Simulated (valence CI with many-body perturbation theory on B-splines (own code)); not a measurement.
**Ac LXXXIII: electric-dipole lines**

Computed by valence CI with perturbative core correlation (CI+MBPT): five valence electrons over a frozen Dirac-Fock core [He], a basis of 11 s, 11 p, 10 d, 8 f, 5 g, 2 h functions for each j, with the one-electron correlation potential Σ1 (screened to all orders), the two-electron term Σ2, the three-electron term Σ3, Breit, model QED; selected single and double excitations, second order for the rest, scaled by the run's own slope (own B-spline code, finite nucleus).

No measured spectrum was set against this ion. As an estimate, large intervals hold to a few tenths of a per cent, small ones and those within an open d or f shell to about a per cent. Among the levels kept, up to 8600 cm⁻¹ of a level comes from second order outside the variational space, and about a tenth of that is noise between levels of different J, which matters for small intervals.

Lines 51 to 100 of 600 in falling wavelength, among levels below 1588.8 Ry, chosen from the strongest by gf and those to the six lowest levels. Wavelengths and rates use the calculated energies. Electric multipoles are in the length gauge, E1 and E2 with the static RPA response of the core. Weak lines are less certain than strong ones. Lines between different terms over intervals too small for the method are left out, as are lines whose strength nearly cancels. The highest levels of a list are the least certain.

Levels are named by their leading jj configuration (3d3/2^4 stands for four electrons in 3d with j = 3/2), which in mixed levels can hold well under half, so a name can repeat and another be missing. Letters in brackets count levels of one name in rising energy.

```csv
λ vac (Å),Upper,Lower,A (s⁻¹),S (a.u.) with core polarisation,S without
26.23,(2s^2 2p1/2^2 4p3/2) J=3/2,(2s^2 2p1/2^2 4s) J=1/2,2.49e+12,8.86e-02,8.86e-02
24.05,(2s 2p1/2^2 2p3/2^2) J=1/2,(2s^2 2p1/2 2p3/2^2) J=1/2,1.12e+11,1.54e-03,1.54e-03
21.01,(2s 2p1/2^2 2p3/2^2) J=3/2,(2s^2 2p1/2 2p3/2^2) J=5/2,1.32e+11,2.42e-03,2.42e-03
11.52,(2s 2p1/2 2p3/2^2 3d3/2) J=5/2 [e],(2s 2p1/2 2p3/2^2 3p1/2) J=3/2 [d],3.63e+12,1.64e-02,1.64e-02
11.50,(2s^2 2p1/2 2p3/2 3d3/2) J=5/2 [b],(2s^2 2p1/2 2p3/2 3p1/2) J=3/2 [b],3.56e+12,1.60e-02,1.60e-02
11.49,(2s 2p1/2 2p3/2^2 3d3/2) J=3/2 [e],(2s 2p1/2 2p3/2^2 3p1/2) J=1/2 [c],1.92e+12,5.77e-03,5.77e-03
11.49,(2s 2p1/2 2p3/2^2 3d3/2) J=7/2 [b],(2s 2p1/2 2p3/2^2 3p1/2) J=5/2 [b],2.76e+12,1.65e-02,1.65e-02
11.47,(2s 2p1/2 2p3/2^2 3d3/2) J=3/2 [e],(2s 2p1/2 2p3/2^2 3p1/2) J=3/2 [d],1.62e+12,4.83e-03,4.83e-03
11.44,(2s^2 2p1/2 2p3/2 3d3/2) J=3/2 [b],(2s^2 2p1/2 2p3/2 3p1/2) J=3/2 [b],3.78e+12,1.12e-02,1.12e-02
11.43,(2s 2p1/2 2p3/2^2 3d3/2) J=3/2 [f],(2s 2p1/2 2p3/2^2 3p1/2) J=3/2 [d],2.28e+12,6.73e-03,6.73e-03
11.43,(2s 2p1/2 2p3/2^2 3d3/2) J=5/2 [b],(2s 2p1/2 2p3/2^2 3p1/2) J=5/2 [b],4.26e+12,1.88e-02,1.88e-02
11.35,(2s 2p1/2 2p3/2^2 3d3/2) J=3/2 [b],(2s 2p1/2 2p3/2^2 3p1/2) J=5/2 [b],5.41e+12,1.56e-02,1.56e-02
11.34,(2s 2p1/2 2p3/2^2 3d3/2) J=1/2 [d],(2s 2p1/2 2p3/2^2 3p1/2) J=1/2 [c],3.04e+12,4.39e-03,4.39e-03
11.30,(2s^2 2p1/2 2p3/2 3d3/2) J=1/2 [b],(2s^2 2p1/2 2p3/2 3p1/2) J=3/2 [b],4.61e+12,6.56e-03,6.57e-03
11.29,(2s 2p1/2 2p3/2^2 3p3/2) J=5/2 [a],(2s 2p1/2 2p3/2^2 3s) J=3/2 [a],4.03e+12,1.71e-02,1.71e-02
11.28,(2s 2p1/2 2p3/2^2 3p3/2) J=3/2 [a],(2s 2p1/2 2p3/2^2 3s) J=5/2 [b],3.06e+12,8.66e-03,8.66e-03
11.24,(2s 2p1/2 2p3/2^2 3p3/2) J=7/2 [b],(2s 2p1/2 2p3/2^2 3s) J=5/2 [b],3.10e+12,1.74e-02,1.74e-02
11.22,(2s 2p1/2 2p3/2^2 3p3/2) J=3/2 [e],(2s 2p1/2 2p3/2^2 3s) J=1/2 [c],3.76e+12,1.05e-02,1.05e-02
11.21,(2s^2 2p1/2 2p3/2 3d3/2) J=5/2 [a],(2s^2 2p1/2 2p3/2 3p1/2) J=5/2,1.32e+12,5.49e-03,5.49e-03
11.19,(2s 2p1/2 2p3/2^2 3p3/2) J=1/2 [c],(2s 2p1/2 2p3/2^2 3s) J=1/2 [c],7.17e+12,9.92e-03,9.93e-03
11.19,(2s 2p1/2^2 2p3/2 3d3/2) J=5/2 [a],(2s 2p1/2^2 2p3/2 3p1/2) J=3/2 [a],2.98e+12,1.23e-02,1.23e-02
11.18,(2s 2p1/2 2p3/2^2 3p3/2) J=1/2 [a],(2s 2p1/2 2p3/2^2 3s) J=3/2 [a],8.84e+12,1.22e-02,1.22e-02
11.18,(2s 2p1/2^2 2p3/2 3d3/2) J=5/2 [a],(2s 2p1/2^2 2p3/2 3p1/2) J=5/2,3.41e+12,1.41e-02,1.41e-02
11.17,(2p1/2^2 2p3/2^2 3p3/2) J=5/2,(2p1/2^2 2p3/2^2 3s) J=3/2,4.10e+12,1.69e-02,1.69e-02
11.16,(2p1/2^2 2p3/2^2 3p3/2) J=1/2,(2p1/2^2 2p3/2^2 3s) J=3/2,8.72e+12,1.20e-02,1.20e-02
11.16,(2s 2p1/2^2 2p3/2 3d3/2) J=3/2 [b],(2s 2p1/2^2 2p3/2 3p1/2) J=3/2 [b],2.73e+12,7.50e-03,7.50e-03
11.15,(2s 2p1/2^2 2p3/2 3d3/2) J=3/2 [b],(2s 2p1/2^2 2p3/2 3p1/2) J=1/2,3.51e+12,9.60e-03,9.61e-03
11.14,(2s^2 2p3/2^2 3d5/2) J=9/2,(2s 2p1/2 2p3/2^2 3s) J=7/2,2.88e+12,1.97e-02,1.97e-02
11.14,(2s 2p1/2^2 2p3/2 3p3/2) J=3/2 [a],(2s 2p1/2^2 2p3/2 3s) J=3/2 [a],6.43e+12,1.75e-02,1.75e-02
11.14,(2s^2 2p3/2^2 3d3/2) J=7/2,(2s^2 2p3/2^2 3p1/2) J=5/2,6.44e+12,3.51e-02,3.51e-02
11.12,(2s 2p1/2^2 2p3/2 3d3/2) J=5/2 [b],(2s 2p1/2^2 2p3/2 3p1/2) J=3/2 [b],6.51e+12,2.65e-02,2.65e-02
11.12,(2s^2 2p3/2^2 3d3/2) J=3/2 [a],(2s^2 2p3/2^2 3p1/2) J=3/2,5.02e+12,1.36e-02,1.36e-02
11.12,(2s 2p1/2 2p3/2^2 3d3/2) J=5/2 [a],(2s 2p1/2 2p3/2^2 3p1/2) J=5/2 [a],3.46e+12,1.41e-02,1.41e-02
11.12,(2s 2p1/2 2p3/2^2 3p3/2) J=7/2 [c],(2s 2p1/2 2p3/2^2 3s) J=5/2 [c],9.06e+12,4.92e-02,4.92e-02
11.12,(2s^2 2p3/2^2 3d3/2) J=5/2,(2s^2 2p3/2^2 3p1/2) J=5/2,3.42e+12,1.39e-02,1.39e-02
11.12,(2s^2 2p1/2 2p3/2 3p3/2) J=3/2 [a],(2s^2 2p1/2 2p3/2 3s) J=3/2 [b],4.65e+12,1.26e-02,1.26e-02
11.11,(2s^2 2p1/2^2 3d3/2) J=3/2,(2s^2 2p1/2^2 3p1/2) J=1/2,6.47e+12,1.75e-02,1.75e-02
11.11,(2s 2p1/2^2 2p3/2 3d3/2) J=3/2 [a],(2s 2p1/2^2 2p3/2 3p1/2) J=3/2 [a],5.19e+12,1.40e-02,1.40e-02
11.11,(2s^2 2p3/2^2 3d3/2) J=5/2,(2s^2 2p3/2^2 3p1/2) J=3/2,3.00e+12,1.22e-02,1.22e-02
11.11,(2s 2p1/2 2p3/2^2 3p3/2) J=5/2 [c],(2s 2p1/2 2p3/2^2 3s) J=3/2 [d],6.48e+12,2.63e-02,2.63e-02
11.11,(2s 2p1/2 2p3/2^2 3d3/2) J=5/2 [c],(2s 2p1/2 2p3/2^2 3p1/2) J=5/2 [c],1.16e+12,4.72e-03,4.72e-03
11.10,(2s^2 2p3/2^2 3d3/2) J=3/2 [b],(2s^2 2p3/2^2 3p1/2) J=1/2,6.31e+12,1.70e-02,1.70e-02
11.10,(2s^2 2p3/2^2 3p3/2) J=5/2,(2s^2 2p3/2^2 3s) J=3/2,4.46e+12,1.81e-02,1.81e-02
11.09,(2s^2 2p1/2 2p3/2 3d3/2) J=5/2 [a],(2s^2 2p1/2 2p3/2 3p1/2) J=3/2 [a],5.08e+12,2.05e-02,2.05e-02
11.09,(2s^2 2p3/2^2 3d5/2) J=7/2,(2s 2p1/2 2p3/2^2 3s) J=7/2,9.09e+11,4.90e-03,4.90e-03
11.09,(2s^2 2p1/2 2p3/2 3d3/2) J=3/2 [a],(2s^2 2p1/2 2p3/2 3p1/2) J=3/2 [a],2.51e+12,6.75e-03,6.75e-03
11.09,(2s 2p1/2 2p3/2^2 3d3/2) J=7/2 [c],(2s 2p1/2 2p3/2^2 3p1/2) J=5/2 [c],6.47e+12,3.48e-02,3.48e-02
11.09,(2s^2 2p3/2^2 3p3/2) J=1/2,(2s^2 2p3/2^2 3s) J=3/2,9.42e+12,1.27e-02,1.27e-02
11.08,(2s 2p1/2 2p3/2^2 3d3/2) J=3/2 [c],(2s 2p1/2 2p3/2^2 3p1/2) J=1/2 [a],5.85e+12,1.57e-02,1.57e-02
11.08,(2s 2p1/2^2 2p3/2 3d3/2) J=7/2,(2s 2p1/2^2 2p3/2 3p1/2) J=5/2,6.44e+12,3.46e-02,3.46e-02
```

Time and hardware: the run behind this took 2.4 min (wall time) on one thread of Arm Neoverse V1. The host was shared with other jobs.
